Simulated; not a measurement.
Results of a calculation; reference values are marked as such.
Ac XXXIV, 56 electrons, occupied as [Xe] 6s2 (not the ground configuration).

Level of theory: Dirac Kohn-Sham, PBE, spin-unpolarised, spherical densities, point nucleus (a radial shooting solver on a logarithmic mesh with Libxc functionals).

Energy parts (Ry):
total: -50170.1165
kinetic: 60899.1528
electron-nucleus: -123449.0900
Hartree: 13160.5892
exchange-correlation: -780.7685

Orbitals (lengths in bohr, moments of r in powers of bohr; r(90%) holds 90 % of the orbital's charge):
| orbital | occ. | eigenvalue (Ry) | r(90%) | <r> | <1/r> |
|---|---|---|---|---|---|
| 1s1/2 | 2 | -7956.407 | 0.0264 | 0.01432 | 116.0 |
| 2s1/2 | 2 | -1551.099 | 0.0938 | 0.05944 | 29.09 |
| 2p1/2 | 2 | -1496.990 | 0.0816 | 0.04836 | 28.99 |
| 2p3/2 | 4 | -1258.443 | 0.0946 | 0.05820 | 21.91 |
| 3s1/2 | 2 | -464.1658 | 0.227 | 0.1540 | 10.67 |
| 3p1/2 | 2 | -440.0132 | 0.219 | 0.1450 | 10.55 |
| 3p3/2 | 4 | -384.9568 | 0.242 | 0.1622 | 8.702 |
| 3d3/2 | 4 | -346.7709 | 0.218 | 0.1403 | 8.582 |
| 3d5/2 | 6 | -335.4436 | 0.224 | 0.1454 | 8.198 |
| 4s1/2 | 2 | -181.7906 | 0.456 | 0.3204 | 4.855 |
| 4p1/2 | 2 | -171.0880 | 0.456 | 0.3171 | 4.760 |
| 4p3/2 | 4 | -154.6385 | 0.496 | 0.3458 | 4.126 |
| 4d3/2 | 4 | -137.8275 | 0.492 | 0.3359 | 3.989 |
| 4d5/2 | 6 | -134.5436 | 0.503 | 0.3439 | 3.857 |
| 5s1/2 | 2 | -90.11448 | 0.815 | 0.5863 | 2.542 |
| 5p1/2 | 2 | -85.23594 | 0.830 | 0.5932 | 2.478 |
| 5p3/2 | 4 | -79.30801 | 0.886 | 0.6350 | 2.228 |
| 6s1/2 | 2 | -53.63456 | 1.31 | 0.9529 | 1.538 |

The highest occupied level is 6s1/2 at -729.74 eV. Summed over all electrons, <r^2> = 8.209 bohr^2, which gives a Langevin (diamagnetic) susceptibility term of -6.5 x 10^-6 cm^3/mol.

Cost: the run behind this needed 0.14 s on one thread (processor not recorded).
